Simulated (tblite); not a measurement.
Record of a relaxation.

C₅H₈N₂O.
SMILES with atom numbers: `[CH2:1]=[CH:2]/[N:3]=[CH:4]/[CH2:5][C:6]([NH2:7])=[O:8]` (hydrogens: H9, H10 on C1; H11 on C2; H12 on C4; H13, H14 on C5; H15, H16 on N7)

Computed with GFN2-xTB (tblite), gas phase: L-BFGS steps from a force-field or distance-geometry start until the largest atomic force falls under 0.01 eV/Å. 6 of its 188 geometries are shown.

Step 0: E = -670.4863 eV, largest atomic force 2.617 eV/Å
```
atom  x, y, z in Å  |  force x, y, z in eV/Å
C1      2.849    0.970    1.869   -0.686  -0.203   0.106
C2      1.632    0.426    1.677    1.429   0.604   1.117
N3      1.186    0.127    0.437   -2.334  -1.060  -0.525
C4      0.033   -0.465    0.368    1.180   0.386   0.277
C5     -0.558   -0.841   -0.946    0.551   0.017  -0.288
C6     -1.958   -0.303   -1.120   -1.150   0.319   0.582
N7     -2.255    0.185   -2.359   -0.095  -0.176   0.569
O8     -2.783   -0.304   -0.217    0.656  -0.001  -0.900
H9      3.207    1.204    2.864   -0.068  -0.058  -0.320
H10     3.476    1.198    1.028    0.089   0.008  -0.005
H11     1.014    0.209    2.555   -0.096  -0.048  -0.160
H12    -0.548   -0.766    1.276    0.320   0.308  -0.562
H13     0.089   -0.483   -1.748    0.055   0.010   0.016
H14    -0.609   -1.932   -1.013   -0.084  -0.030   0.072
H15    -1.594    0.233   -3.113   -0.006  -0.014   0.060
H16    -3.189    0.552   -2.491    0.239  -0.062  -0.039
```

Step 37: E = -670.6014 eV, largest atomic force 0.021 eV/Å
```
atom  x, y, z in Å  |  force x, y, z in eV/Å
C1      2.833    0.979    1.843    0.016  -0.013   0.001
C2      1.639    0.412    1.721   -0.003   0.011  -0.005
N3      1.146    0.075    0.477    0.001   0.001  -0.009
C4      0.017   -0.484    0.374    0.000  -0.006   0.000
C5     -0.535   -0.842   -0.962   -0.005   0.000   0.005
C6     -1.960   -0.309   -1.106    0.002   0.007   0.005
N7     -2.239    0.197   -2.329    0.007   0.003   0.003
O8     -2.779   -0.351   -0.220   -0.008  -0.006  -0.005
H9      3.234    1.251    2.803    0.005   0.004   0.009
H10     3.437    1.176    0.975    0.002   0.013  -0.013
H11     1.018    0.203    2.595   -0.019  -0.008  -0.002
H12    -0.626   -0.721    1.232   -0.005  -0.001  -0.001
H13     0.122   -0.468   -1.746   -0.009  -0.007   0.000
H14    -0.601   -1.933   -1.035    0.003   0.001   0.006
H15    -1.557    0.252   -3.063    0.005   0.008   0.007
H16    -3.159    0.573   -2.495    0.008  -0.006   0.000
```

Step 75: E = -670.6157 eV, largest atomic force 0.193 eV/Å
```
atom  x, y, z in Å  |  force x, y, z in eV/Å
C1      2.782    1.042    1.714    0.038   0.034  -0.009
C2      1.593    0.457    1.653   -0.012   0.060   0.006
N3      1.083    0.049    0.438    0.002  -0.037   0.006
C4     -0.041   -0.525    0.380   -0.004   0.009  -0.011
C5     -0.577   -1.028   -0.916    0.000  -0.038  -0.011
C6     -1.972   -0.456   -1.153   -0.085  -0.080   0.028
N7     -2.054    0.419   -2.177    0.097   0.097  -0.136
O8     -2.930   -0.764   -0.484    0.023   0.028   0.010
H9      3.219    1.363    2.643   -0.029   0.000   0.040
H10     3.349    1.215    0.818    0.039  -0.006  -0.050
H11     1.000    0.280    2.553   -0.030  -0.026  -0.010
H12    -0.686   -0.694    1.253    0.008  -0.017   0.025
H13     0.108   -0.784   -1.726    0.022   0.012   0.008
H14    -0.681   -2.114   -0.832   -0.029   0.029  -0.036
H15    -1.254    0.703   -2.720   -0.097  -0.041   0.106
H16    -2.946    0.845   -2.378    0.058  -0.025   0.032
```

Step 112: E = -670.6720 eV, largest atomic force 0.392 eV/Å
```
atom  x, y, z in Å  |  force x, y, z in eV/Å
C1      2.567    1.224    1.383   -0.054   0.025  -0.023
C2      1.377    0.635    1.429    0.020   0.009  -0.042
N3      0.846    0.052    0.296   -0.043  -0.030   0.009
C4     -0.089   -0.799    0.371    0.114   0.004  -0.013
C5     -0.673   -1.376   -0.872   -0.057   0.003   0.030
C6     -1.904   -0.542   -1.260   -0.241  -0.042   0.033
N7     -1.582    0.700   -1.688    0.127  -0.036   0.162
O8     -3.037   -0.965   -1.200    0.354   0.156  -0.063
H9      3.003    1.696    2.244   -0.002  -0.018   0.061
H10     3.141    1.233    0.473   -0.032   0.005  -0.011
H11     0.788    0.599    2.349    0.045  -0.011  -0.026
H12    -0.511   -1.132    1.333   -0.033   0.010  -0.138
H13     0.048   -1.327   -1.692   -0.036   0.023   0.104
H14    -0.999   -2.403   -0.713    0.010   0.007   0.012
H15    -0.649    1.064   -1.532   -0.221  -0.125  -0.066
H16    -2.334    1.349   -1.856    0.049   0.020  -0.029
```

Step 150: E = -670.7154 eV, largest atomic force 0.066 eV/Å
```
atom  x, y, z in Å  |  force x, y, z in eV/Å
C1      2.402    1.425    1.190   -0.040   0.011   0.000
C2      1.412    0.556    1.359   -0.012   0.005   0.001
N3      0.748    0.019    0.276    0.006   0.030   0.011
C4     -0.115   -0.898    0.439   -0.032  -0.022  -0.005
C5     -0.837   -1.470   -0.725   -0.030  -0.006  -0.001
C6     -1.843   -0.476   -1.342    0.007   0.006  -0.023
N7     -1.335    0.756   -1.497   -0.032   0.022  -0.030
O8     -2.951   -0.815   -1.683   -0.001   0.013   0.040
H9      2.933    1.839    2.029   -0.008   0.003  -0.029
H10     2.701    1.736    0.204    0.004  -0.016   0.025
H11     1.099    0.234    2.355    0.023  -0.014   0.008
H12    -0.376   -1.282    1.435    0.007  -0.028  -0.025
H13    -0.127   -1.697   -1.524    0.000   0.008   0.004
H14    -1.384   -2.373   -0.461    0.028  -0.002   0.031
H15    -0.424    0.963   -1.112    0.060   0.019  -0.021
H16    -1.910    1.490   -1.877    0.020  -0.029   0.015
```

Step 187: E = -670.7396 eV, largest atomic force 0.009 eV/Å
```
atom  x, y, z in Å  |  force x, y, z in eV/Å
C1      2.231    1.526    1.211   -0.003  -0.007  -0.004
C2      1.429    0.477    1.354    0.004   0.000   0.001
N3      0.684    0.009    0.292   -0.003   0.002   0.006
C4     -0.099   -0.979    0.435    0.000   0.003   0.002
C5     -0.919   -1.478   -0.698    0.006  -0.001   0.003
C6     -1.814   -0.380   -1.304   -0.002   0.002   0.006
N7     -1.128    0.727   -1.635   -0.002   0.000   0.000
O8     -2.995   -0.548   -1.496    0.000   0.000  -0.002
H9      2.819    1.901    2.028   -0.003   0.000  -0.001
H10     2.316    2.030    0.264    0.002   0.003  -0.001
H11     1.336   -0.043    2.310   -0.003  -0.001  -0.002
H12    -0.217   -1.492    1.399   -0.002   0.000  -0.002
H13    -0.263   -1.806   -1.508    0.001  -0.001  -0.005
H14    -1.552   -2.310   -0.393    0.000   0.000   0.001
H15    -0.200    0.841   -1.241    0.005   0.001  -0.002
H16    -1.639    1.534   -1.954   -0.001  -0.001   0.000
```

**Question.** Summarise the path.

**Answer.** The energy falls by 0.2533 eV from step 0 to step 187; nine tenths of that is first reached at step 149. It never rises by more than 0.2 meV. The largest force goes from 2.617 to 0.009 eV/Å. Among the bonds C5–C6 changes most, from 1.509 to 1.541 Å; the atoms move by 1.219 Å rms after alignment.

The cost below is that of the whole relaxation. Hardware: one thread, AMD EPYC 7R43 (x86_64), shared host. Cost: 1.5 s wall.
